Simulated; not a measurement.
One group Y is varied and pulled off as a radical: football cage [(HSn)11(YSn)O14(OH)6]2+, six-coordinate site. All species are isolated molecules in the gas phase. Each species was relaxed from one start; no search for lower structures was made at this level. In the def2 sets, heavy atoms carry core potentials. Strings in code marks are SMILES.

Computed with PBE-D3(BJ)/def2-SVP.

| species | LUMO (eV) | HOMO–LUMO gap (eV) |
|---|---|---|
| Y = isopropyl | -8.19 | 3.10 |
| Y = n-butyl (football cage [(HSn)11(n-butylSn)O14(OH)6]2+, six-coordinate site) | -8.18 | 3.18 |
| Y = allyl (football cage [(HSn)11(allylSn)O14(OH)6]2+, six-coordinate site) | -8.23 | 2.47 |
| Y = benzyl | -8.13 | 2.23 |
